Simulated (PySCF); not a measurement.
Atomic charges by several schemes

Hf(C5H4B(OH)2)Cl3, C5H6BCl3HfO2 (singlet state).
Z-matrix (Å and degrees, PBE0-D3(BJ)/def2-SVP geometry), rows numbered from 1:
```
Hf
C   1  2.4655
B   2  1.5644  1  114.81
O   3  1.3607  2  117.01  1    79.77
O   3  1.3586  2  117.04  1  -100.45
C   2  1.4268  1   74.09  3  -122.64
C   6  1.4107  1   74.70  2   115.98
C   7  1.4198  1   72.90  6   115.62
C   8  1.4144  1   72.44  7   115.16
H   4  0.9613  3  115.79  2  -177.79
H   5  0.9611  3  115.86  2   174.47
H   6  1.0905  1  117.55  2  -120.61
H   7  1.0890  1  118.95  6  -122.28
H   8  1.0904  1  118.27  7  -122.59
H   9  1.0892  1  116.95  2   121.40
Cl  1  2.3585  2  111.21  6   157.50
Cl  1  2.3595  2  135.91  6    13.90
Cl  1  2.3631  2   87.34  6   -97.74
```

Density: PBE0/pcSseg-1 (def2-TZVP on Hf) (PySCF); schemes: Mulliken and ESP-fitted. Isolated species at its PBE0-D3(BJ)/def2-SVP geometry, gas phase. Atoms past krypton carry effective core potentials; spin–orbit coupling is left out.

Tabulate the Mulliken and ESP-fitted charges.

In e:

```
atom                     environment  Mulliken  ESP-fitted
 Hf1  hafnium bonded to 5 C and 3 Cl    +0.841      +0.570
  C2  carbon bonded to B, 2 C and Hf    -0.312      +0.056
  B3       boron bonded to C and 2 O    +0.627      +0.546
  O4        oxygen bonded to B and H    -0.407      -0.679
  O5        oxygen bonded to B and H    -0.402      -0.686
  C6  carbon bonded to 2 C, Hf and H    -0.092      -0.228
  C7  carbon bonded to 2 C, Hf and H    -0.075      -0.083
  C8  carbon bonded to 2 C, Hf and H    -0.109      -0.198
  C9  carbon bonded to 2 C, Hf and H    -0.069      -0.171
 H10                  hydrogen on O4    +0.249      +0.441
 H11                  hydrogen on O5    +0.247      +0.445
 H12                  hydrogen on C6    +0.116      +0.187
 H13                  hydrogen on C7    +0.122      +0.148
 H14                  hydrogen on C8    +0.121      +0.181
 H15                  hydrogen on C9    +0.119      +0.172
Cl16           chlorine bonded to Hf    -0.324      -0.234
Cl17           chlorine bonded to Hf    -0.318      -0.237
Cl18           chlorine bonded to Hf    -0.333      -0.232
```

Mean size of the charges over all atoms: ESP-fitted 0.305 e, Mulliken 0.271 e. Each set sums to the total charge, 0, to within 0.001 e. The Mulliken scheme gives each basis function's population to the atom it is centred on and halves the overlap population of two atoms between them.

Lowest charge. All schemes pick atoms of one kind: Mulliken O4 (-0.407); ESP-fitted O5 (-0.686).

Highest charge. All schemes agree: Mulliken Hf1 (+0.841); ESP-fitted Hf1 (+0.570).

How many electrons does the ESP-fitted scheme count on Cl16?

Z − q = 17 − (-0.234) = 17.234.

Sum the charges by element, for elements with more than one atom.

```
element  atoms  Mulliken  ESP-fitted
      C      5    -0.658      -0.623
      O      2    -0.809      -1.365
      H      6    +0.975      +1.574
     Cl      3    -0.976      -0.702
```

Time and hardware: the PBE0/pcSseg-1 Hf:def2-TZVP NMR shielding run behind this (18 atoms in its input) took 2.1 min on one thread of Arm Neoverse V1, with a peak memory of 1.6 GiB. The host was shared, so the time is rough.
